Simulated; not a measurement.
M(CO)Br with several metals: r2SCAN-D4/def2-TZVPD single points on relaxed structures, gas phase. Core potentials for Ag, Au, no spin–orbit coupling. Binding counts from free atoms in the multiplicity of their measured ground term, without zero-point energy. Names give formal oxidation states. The structures are stationary points that may keep the symmetry of their start. Remarks come from the PBE and PBE0 runs and from stability tests at other levels; not every state was tested. A HOMO above zero means that the electron is unbound at that level and held by the basis, or that self-interaction error raises the level; the energy of removing that electron tells which. HOMO above LUMO (over both spins in singlets and doublets, within one spin in higher multiplets; at PBE or PBE0), or a gap under 0.15 eV within one spin, warns that the state may not be the lowest or that an electron is smeared out.

Question: Estimate the order by HOMO (eV), lowest first.
A. Cu(CO)Br (CuCBrO) (singlet)
B. Au(CO)Br (AuCBrO) (singlet)
C. Ag(CO)Br (AgCBrO) (singlet)

Answer: B (-7.03), A (-6.71), C (-6.51).

In full:

```csv
species,atoms,state,geometry,HOMO (eV),LUMO (eV),gap (eV),vertical EA (eV),binding per atom (eV),point group (within 0.1 Å),remarks
Cu(CO)Br (CuCBrO),4,singlet,PBE0-D4/def2-SVP,-6.71,-3.42,3.29,0.60,4.16,C∞v,HOMO above zero (-1 doublet)
Au(CO)Br (AuCBrO),4,singlet,r2SCAN-D4/def2-SVP,-7.03,-3.21,3.82,0.52,4.08,C∞v,"HOMO above zero (-1 doublet), gap within one spin near zero at PBE or PBE0 (-1 doublet)"
Ag(CO)Br (AgCBrO),4,singlet,PBE0-D4/def2-SVP,-6.51,-3.44,3.07,0.62,3.87,C∞v,HOMO above zero (-1 doublet)
```

The gap (eV) runs from 3.07 (Ag(CO)Br) to 3.82 (Au(CO)Br). The vertical EA (eV) runs from 0.52 (Au(CO)Br) to 0.62 (Ag(CO)Br).

Wall times with 4 atoms in the input, where recorded: PBE0-D4/def2-TZVP single point (3 runs), 1.4 to 2.8 s each; PBE0-D4/def2-SVP relaxation (2 runs), 6 to 7 s each; r2SCAN-D4/def2-SVP relaxation, 17 s; r2SCAN-D4/def2-TZVPD single point (6 runs), 3.1 s to 2.2 min each. They ran on 4 threads of Arm Neoverse N1 or Arm Neoverse V2. Launch command: `dft run in.yaml --threads 4 --pin off --events-out ev --progress --plain --max-ram 3916MiB`. This isn't a like-for-like benchmark. The hosts were shared with other jobs. The program was a development build.
